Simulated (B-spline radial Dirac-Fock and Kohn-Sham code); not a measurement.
# Magnetic form factor of the 4d shell of Rf⁶⁵⁺

System: Rf⁶⁵⁺, [Kr] 4d3 (predicted ground configuration).

Level of theory: configuration-average Dirac-Fock orbitals; a radial atomic solver. ⟨j_K⟩ is the integral of the 4d radial density with the spherical Bessel function j_K(4πsr), s = sin θ/λ.

```
s (Å⁻¹)    ⟨j0⟩    ⟨j2⟩    ⟨j4⟩
      0  1.0000  0.0000  0.0000
   0.09  0.9955  0.0018  0.0000
    0.1  0.9944  0.0022  0.0000
   0.12  0.9919  0.0032  0.0000
   0.14  0.9890  0.0044  0.0000
   0.17  0.9839  0.0064  0.0000
   0.19  0.9799  0.0080  0.0000
   0.23  0.9707  0.0117  0.0000
   0.27  0.9598  0.0160  0.0001
   0.32  0.9439  0.0222  0.0002
   0.37  0.9256  0.0293  0.0003
   0.44  0.8962  0.0407  0.0006
   0.51  0.8628  0.0534  0.0011
    0.6  0.8147  0.0713  0.0020
   0.71  0.7493  0.0950  0.0038
   0.83  0.6720  0.1216  0.0068
   0.98  0.5709  0.1542  0.0123
   1.15  0.4561  0.1871  0.0210
   1.35  0.3295  0.2164  0.0346
   1.59  0.2003  0.2343  0.0548
```

Radial moments of the shell: ⟨r²⟩ = 0.07624, ⟨r⁴⟩ = 0.008465, ⟨r⁶⟩ = 0.001222 in powers of bohr.

Values without a named source are computed, but for edge energies of neutral atoms, which are taken from tables.
